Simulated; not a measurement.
Series: bis(dithiolene) complexes. Isolated molecules, 0 K electronic values unless said otherwise. Each species was relaxed from one start; no search for lower structures was made at this level. Multiplicities of some members were assumed. In the def2 sets, heavy atoms carry core potentials.

The HOMO from two functionals at the same geometries (r2SCAN-D4/def2-SVP), both: PBE-D3(BJ)/def2-SVPD and PBE0-D3(BJ)/def2-SVPD.

```csv
species,PBE-D3(BJ)/def2-SVPD (eV)
[Au(mnt)2]-,-2.65
[Pt(mnt)2],-7.25
[Au(edt)2]-,-0.54
```

Q: What does PBE0-D3(BJ)/def2-SVPD give for each?

A: 
- [Au(mnt)2]-: -3.60
- [Pt(mnt)2]: -7.99
- [Au(edt)2]-: -1.52
Over these rows, drawn at random from the members with no instability flagged (it was tested for open shells, ions and some series alone), PBE minus PBE0-D3(BJ): mean +0.89 eV, from +0.74 eV to +0.98 eV.
